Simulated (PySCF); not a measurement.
## Correlation energy of At(80+) (astatine, charge +80)

Starting occupation: [He] 2s2 2p1, 2p3/2 with m_j = +3/2. Calculation: PySCF 2.14, in an even-tempered Gaussian basis (16 s from 74 bohr⁻², ratio 2.4; 13 p from 97 bohr⁻², ratio 2.4; 5 d from 310 bohr⁻², ratio 2.6; 4 f from 460 bohr⁻², ratio 2.6); X2C-1e with screened-nucleus spin-orbit coupling, Gaussian nucleus. Frozen: nothing; 5 electrons correlated; the 22 highest virtual spinors left out.

MP2 pair energies summed by pair of shells (mhartree):

| pair | energy | share (%) |
| --- | --- | --- |
| 2s1/2-2s1/2 | -189.55 | 55.1 |
| 1s1/2-1s1/2 | -72.77 | 21.1 |
| 2p3/2-2s1/2 | -43.72 | 12.7 |
| 1s1/2-2s1/2 | -28.37 | 8.2 |
| 1s1/2-2p3/2 | -9.91 | 2.9 |

Total MP2 correlation energy: -344.32 mhartree.

At this charge the one-electron X2C treatment keeps the bare 1/r₁₂, with no two-electron picture change or Breit term. That inflates the 1s pair energies well beyond their four-component values.
